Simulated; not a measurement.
Starting geometry of a relaxation: W(O)2Cl2, multiplicity 1.

```xyz
5

W      0.1828    -0.0371     0.0453
O      1.3453    -0.6173    -0.9752
O      0.6176     0.2127     1.6093
Cl    -0.6515     1.8235    -0.7596
Cl    -1.4941    -1.3818     0.0801
```
Charge 0, spin multiplicity 1.

### Question
What does the optimisation end at, by r2SCAN/def2-TZVP with def2 ECPs, unrestricted as run?

### Answer
After 5 energy evaluations the energy has fallen by 63.8 kJ/mol and the intended bonds are there, in a shape that is tetrahedral. The end point (C2v): minimum.

Final geometry:
Distances (Å): W1–O2 1.704, W1–O3 1.704, W1–Cl4 2.258, W1–Cl5 2.258; angles (°): O2–W1–O3 106.6, O2–W1–Cl4 109.1, O2–W1–Cl5 109.1, O3–W1–Cl4 109.1, O3–W1–Cl5 109.1, Cl4–W1–Cl5 113.6.

No other multiplicity that converged ends lower. At the end point <S²> = 0.00. Spin–orbit coupling is left out, which matters for heavy atoms. Bonds are judged by distance (1.2 times the sum of covalent radii, 1.32 for bridging hydrogen, 1.5 where pieces are held stiffly; atoms across a flat four-ring of two O, N, S or halogen bridges, and doubly bridged s-block atoms, are not joined).

The first relaxation and Hessian took roughly 7 core-minutes.
